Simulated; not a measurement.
This triplet is an excited state, 0.35 eV above the relaxed singlet at the level frozen-core CCSD(T)/aug-cc-pVTZ // B3LYP-D3(BJ)/def2-SVPD.

Cartesian coordinates (Å):
```xyz
6

F      2.5361     0.0369     0.2902
B      1.3966    -0.4581    -0.3530
Si    -0.4814     0.0063    -0.0408
H     -1.3659    -0.7826    -0.9739
H     -0.9641     1.4503    -0.2556
H     -1.1212    -0.2527     1.3331
```
Charge -1, spin multiplicity 3.

These are frozen-core CCSD(T)/aug-cc-pVTZ // B3LYP-D3(BJ)/def2-SVPD in values and carry that method's errors.

HF energy: -414.83042 Ha
MP2 correlation energy: -0.47914 Ha

Estimate the CCSD correlation energy, the (T) correction, the total energy and the T1 diagnostic.


```
Property                        Result
-----------------------  -------------
CCSD correlation energy    -0.51099 Ha
(T) correction             -0.01863 Ha
CCSD(T) total energy     -415.36004 Ha
T1 diagnostic                    0.019
```
